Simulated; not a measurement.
Reactions of `N[SiH2]S[SiH](N)F`.

Calculated with an electronic-structure code (gas phase, PBE0-D4/def2-TZVP geometries, no zero-point term in ΔE). CCSD(T)/CBS adds triple-zeta CCSD(T) − MP2 to the extrapolated MP2 energy (def2 sets, frozen cores). This one scheme is used for every species. Double bonds are as drawn, so ΔE can hold a change between cis and trans. Functionals use def2-TZVPP. B3LYP here is the variant with VWN-RPA as its local correlation; programs differ in this. Each species was taken in one conformer, which may not be the lowest.

```csv
reaction,CCSD(T)/CBS(def2) (kcal/mol)
`N[SiH2]S[SiH](N)F` + `N[SiH](N)Cl` → `N[SiH2]N[SiH](N)Cl` + `N[SiH](F)S`,-0.1
`N[SiH2]S[SiH](N)F` + `CC(C)Cl` → `CC(Cl)[SiH2]N` + `CS[SiH](N)F`,25.3
`N[SiH2]S[SiH](N)F` + HCl → `N[SiH](F)Cl` + `N[SiH2]S`,-6.7
`N[SiH2]S[SiH](N)F` + NH₃ → `N[SiH](N)F` + `N[SiH2]S`,?
`N[SiH2]S[SiH](N)F` + `B/C=C/[SiH3]` → `B/C=C\[SiH](N)F` + `N[SiH2]S[SiH3]`,3.4
```

Q: Fill in the missing values. (An estimate is asked.)

A: The calculation gave: `N[SiH2]S[SiH](N)F` + NH₃ → `N[SiH](N)F` + `N[SiH2]S`: +1.4 kcal/mol.

Largest T1 diagnostic: 0.012, for `B/C=C/[SiH3]`.

Wall-clock times of runs on species here: PBE0-D4/def2-TZVP vibrational analysis (9 runs), 1.5 s to 3.4 min each. They ran on 2 threads of various AMD EPYC and Arm Neoverse processors (where recorded). Some shared hosts; development build.
